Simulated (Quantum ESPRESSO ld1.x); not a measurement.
Task: All-electron atom: Lr2+ in [Rn] 5f14 7s1. All-electron calculation, Dirac Kohn-Sham, BLYP, spin-unpolarised, spherical densities, point nucleus. Program: ld1.x of Quantum ESPRESSO 7.5.

Spin-orbit splittings of the eigenvalues, e(l+1/2) - e(l-1/2), with zeta = 2 splitting/(2l+1) and mean radii in bohr:

shell  occ.  splitting (eV)  zeta (eV)  <r> j=l-1/2  <r> j=l+1/2
2p        6            6848       4565      0.03730      0.04918
3p        6            1624       1083       0.1149       0.1361
3d       10           303.5      121.4       0.1165       0.1225
4p        6               ?          ?       0.2619       0.3018
4d       10           77.59      31.03       0.2947       0.3059
4f       14           21.93      6.265       0.2873       0.2926
5p        6           118.8      79.21       0.5497       0.6330
5d       10           17.33      6.930       0.6868       0.7148
5f       14           2.658     0.7595       0.9739        1.008
6p        6           18.60      12.40        1.299        1.577
6d        0           1.041     0.4164        2.360        2.500
6f        0         0.02145   0.006128        6.266        6.310
7p        0           2.190      1.460        3.552        4.129

Estimate the 4p splitting.

Result: 446.8 eV (zeta = 297.9 eV).

Timing: the calculation behind this took 1.2 s on one thread (processor not recorded).
